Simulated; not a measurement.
The numbers below are computed, except where a source is named.
The erbium ion Er48+, configuration [Ar] 3d2 (the NIST ground configuration).

Code: a radial shooting solver on a logarithmic mesh with Libxc functionals. Model: Dirac Kohn-Sham, PBE, spin-unpolarised, spherical densities, point nucleus; open shells fill j = l - 1/2 first.

Energy parts (eV):
total: -300152.75
kinetic: 336549.02
electron-nucleus: -674032.35
Hartree: 41976.84
exchange-correlation: -4646.27

Orbitals (lengths in bohr, moments of r in powers of bohr; r(max) is where P^2 peaks):
orbital,occ.,eigenvalue (eV),<r^2>,r(max),small-component weight
1s1/2,2,-60365.42,0.0005677,0.01285,6.48e-02
2s1/2,2,-12602.90,0.008631,0.07316,1.47e-02
2p1/2,2,-12170.87,0.006219,0.05494,1.47e-02
2p3/2,4,-11241.34,0.007391,0.06109,1.35e-02
3s1/2,2,-4754.390,0.05097,0.1995,5.40e-03
3p1/2,2,-4585.440,0.04627,0.1865,5.33e-03
3p3/2,4,-4356.922,0.05139,0.1979,5.03e-03
3d3/2,2,-4105.607,0.03848,0.1534,4.87e-03
3d5/2,0,-4052.282,0.03984,0.1565,4.78e-03
4s1/2,0,-2452.858,0.1830,0.4051,2.65e-03
4p1/2,0,-2379.977,0.1776,0.3973,2.61e-03
4p3/2,0,-2295.144,0.1912,0.4139,2.51e-03

The highest occupied level is 3d3/2 at -4105.6 eV. The density falls to 0.001 e/bohr^3 at r = 0.65 bohr. Summed over all electrons, <r^2> = 0.5374 bohr^2, which gives a Langevin (diamagnetic) susceptibility term of -0.426 x 10^-6 cm^3/mol.

The calculation behind this took 0.11 s (wall time) on one thread (processor not recorded).
